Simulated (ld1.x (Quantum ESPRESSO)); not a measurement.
## Pseudopotential generation for potassium (K): ultrasoft, PBE, fully relativistic.

- Element: potassium (K)
- Generator: ld1.x (Quantum ESPRESSO) 7.5
- Type: ultrasoft
- Functional: PBE
- Relativity: fully relativistic
- Frozen core: [Ne]
- Valence charge: 9
- Reference configuration: 3s2 3p6 3d0 4s0 4p0 (charge +1)
- Partial waves: 3s (bound): rcut 1.70, rcutus 1.95 bohr; 4s (bound, empty): rcut 1.70, rcutus 1.95 bohr; 3p (bound): rcut 1.95, rcutus 2.35 bohr; 4p (bound, empty): rcut 1.95, rcutus 2.35 bohr; 3d (bound, empty): rcut 3.00, rcutus 3.85 bohr; 3d channel at 4.45 Ry: rcut 3.00, rcutus 3.85 bohr
- Local potential: all-electron potential smoothed inside 2.65 bohr (lloc = -1)
- Core correction: a·sin(br)/r model core inside 2.00 bohr
- Augmentation charge: PSQ, inside the norm-conserving radii

Open shells are filled in proportion to 2j + 1 (rel_dist='average').

All-electron outer shells of the reference configuration (PBE, scalar-relativistic, ld1.x):

```csv
shell,level (eV),outermost node (bohr),outermost maximum (bohr)
2p,-286.28,–,0.26
3s,-41.45,0.48,1.08
3p,-24.88,0.45,1.15
4s,-6.22,1.56,3.51
3d,-3.81,–,1.76
4p,-3.75,1.81,4.34
```

Problem. Estimate the cutoffs (Ry, on a coarse ladder) from which the occupation-weighted sum of valence levels, in a spherical-Bessel basis at the reference potential, stays within 10 and 1 mRy of its value at 400 Ry.

Solution. 15 Ry and 25 Ry.

Problem. Does the potential have ghost states?

Solution. No extra level below or beside the all-electron valence levels (s, p1/2, p3/2, d3/2, d5/2, f tested).

Problem. Is the overlap operator S = 1 + Σ q|β⟩⟨β| positive definite (Bessel basis up to 400 Ry)?

Solution. Yes: its lowest eigenvalue is 0.13 (p1/2 channel).

Problem. Tests: 3s2 3p6 3d0 4s1 4p0; 3s2 3p6 3d0 4s0.5 4p0; 3s2 3p6 3d0 4s0 4p1; 3s1 3p6 3d0 4s1 4p0; 3s2 3p6 3d0.5 4s0.5 4p0; 3s2 3p6 3d1 4s0 4p0; 3s2 3p5 3d0 4s1 4p0. Which has the largest error in its energy relative to the reference configuration, and how large is it?

Solution. 3s2 3p6 3d1 4s0 4p0, with -22 meV (all-electron minus pseudo) on -1.86 eV.

The run behind this took 2.7 s of wall time on one thread (processor not recorded).
